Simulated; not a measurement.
## Which is lower?

The two ends of one reaction step of CH$_{16}$OSi$_{5}$, closed shell (PBE0-D4/def2-TZVP).

A:

```
atom    x (Å)    y (Å)    z (Å)
 Si1  -0.0687   2.9827  -0.8741
  O2   0.3552   1.4396  -1.2692
  C3   1.4792   1.1632  -2.0759
  H4   1.4620  -1.1288  -0.0194
 Si5   0.1294  -1.2641   0.6362
 Si6  -1.5969  -0.9338  -0.9139
 Si7  -0.0442  -3.4270   1.5073
 Si8  -0.0155   0.2569   2.4013
  H9  -0.2563   3.7890  -2.1123
 H10  -1.3336   2.8906  -0.1130
 H11   0.9905   3.6285  -0.0514
 H12   1.4555   1.7410  -3.0068
 H13   1.4672   0.1016  -2.3268
 H14   2.4112   1.3857  -1.5452
 H15  -2.3195   0.3424  -0.6795
 H16  -2.5847  -2.0412  -0.7662
 H17  -1.0788  -0.9733  -2.3066
 H18  -0.0023  -4.4418   0.4186
 H19   1.0589  -3.7173   2.4639
 H20  -1.3396  -3.5676   2.2269
 H21   0.9735  -0.0723   3.4642
 H22  -1.3788   0.1952   2.9952
 H23   0.2363   1.6509   1.9468
```

B:

Si1  (-0.025, 2.133, -0.001)
O2  (0.984, -0.082, -1.871)
C3  (2.253, 0.009, -2.485)
H4  (0.384, -0.568, -2.442)
Si5  (-0.639, 0.047, 0.866)
Si6  (-2.321, -0.857, -0.473)
Si7  (1.159, -1.450, 0.886)
Si8  (-1.482, 0.301, 3.028)
H9  (-0.652, 2.378, -1.326)
H10  (-0.492, 3.207, 0.923)
H11  (1.452, 2.250, -0.118)
H12  (2.890, 0.584, -1.813)
H13  (2.204, 0.529, -3.447)
H14  (2.706, -0.978, -2.631)
H15  (-3.498, 0.051, -0.556)
H16  (-2.778, -2.174, 0.050)
H17  (-1.820, -1.074, -1.862)
H18  (0.996, -2.510, -0.146)
H19  (2.450, -0.745, 0.666)
H20  (1.234, -2.129, 2.212)
H21  (-0.438, 0.866, 3.927)
H22  (-1.916, -1.011, 3.582)
H23  (-2.651, 1.223, 3.031)
(Å)

Computed with an electronic-structure code (basis: def2-TZVPP); correlated methods freeze the cores. B3LYP uses VWN-RPA correlation.

(1) Which structure is lower at CCSD(T), and by how much? (Judge from chemistry; the value comes from the calculation.)

T1 diagnostic: at most 0.013.

Results:

(1) By the calculation: A, by 63.2 kJ/mol (electronic energy, against the other). By their contacts, A is a complex of Si₄H₁₀ ([SiH3][SiH]([SiH3])[SiH3]) + CH₆OSi ([CH3][O][SiH3]) and B is a complex of Si₅H₁₂ ([SiH3][Si]([SiH3])([SiH3])[SiH3]) + CH₄O ([CH3][OH]).

All methods give the same order:

| method | E(B) − E(A) (kJ/mol) |
| --- | --- |
| SPW92 | 45.9 |
| PBE-D4 | 42.1 |
| BLYP-D4 | 62.7 |
| r2SCAN-D4 | 57.2 |
| B97M-V | 58.3 |
| PBE0-D4 | 47.2 |
| B3LYP-D4 | 65.7 |
| r2SCAN0-D4 | 58.8 |
| BHLYP-D4 | 72.0 |
| CAM-B3LYP-D4 | 73.2 |
| wB97X-V | 63.7 |
| wB97M-V | 64.9 |
| B2PLYP | 69.8 |
| PBE-QIDH | 57.1 |
| RPA on PBE | 66.5 |
| HF | 91.3 |
| MP2 | 65.0 |
| CCSD | 67.8 |
| CCSD(T) | 63.2 |

Labels in which every atom is bracketed show which atoms are joined, not bond orders.

For scale, one of the runs: CCSD(T)/def2-TZVPP, 496 basis functions, launched by `dft run in.yaml --threads 4 --pin off --events-out ev --progress --plain --max-ram 46080MiB --backend cuda --devices 0, --max-vram 37GiB`. The run took 35 s on 4 CPU threads of an AMD EPYC 7R13 and a share of one NVIDIA H100 (shared host), with 1.3 GiB of host memory at its peak.
